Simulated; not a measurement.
Values are calculated unless marked as measured or tabulated.
The mean radii <r> (bohr) of the occupied orbitals of an atom or ion are listed with their occupations. Code: a radial shooting solver on a logarithmic mesh with Libxc functionals. Model: Dirac Kohn-Sham, Wu-Cohen GGA, spin-unpolarised, spherical densities, finite nucleus; Fermi nuclear charge, rms radius of each element as measured or else 0.836 A^(1/3) + 0.57 fm.

orbital  occ.      <r>
1s1/2       2  0.01182
2s1/2       2  0.04866
2p1/2       2  0.03877
2p3/2       4  0.05031
3s1/2       2   0.1274
3p1/2       2   0.1188
3p3/2       4   0.1394
3d3/2       4   0.1196
3d5/2       6   0.1255
4s1/2       2   0.2746
4p1/2       2   0.2712
4p3/2       4   0.3104
4d3/2       4   0.3037
4d5/2       6   0.3149
4f5/2       6   0.2971
4f7/2       8   0.3024
5s1/2       2   0.5567
5p1/2       2   0.5724
5p3/2       4   0.6546
5d3/2       4   0.7142
5d5/2       6   0.7423
6s1/2       2    1.233
6p1/2       2    1.372
6p3/2       4    1.653
5f5/2       6    1.060
5f7/2       7    1.102

Name the element and its charge. Open shells, if any, fill j = l - 1/2 first.

Answer. Z = 101, mendelevium, charge +2: Md2+ in [Rn] 5f13. The 1s radius gives Z: for a bare nucleus <r> = (2 gamma + 1)/(2Z) with gamma = sqrt(1 - (Z/c)^2), 0.01164 bohr for Z = 101, and screening makes it slightly larger (0.01182 here). The occupations add up to 99, and the charge is Z minus that.

Time and hardware: the calculation behind this needed 0.2 s on one thread (processor not recorded).
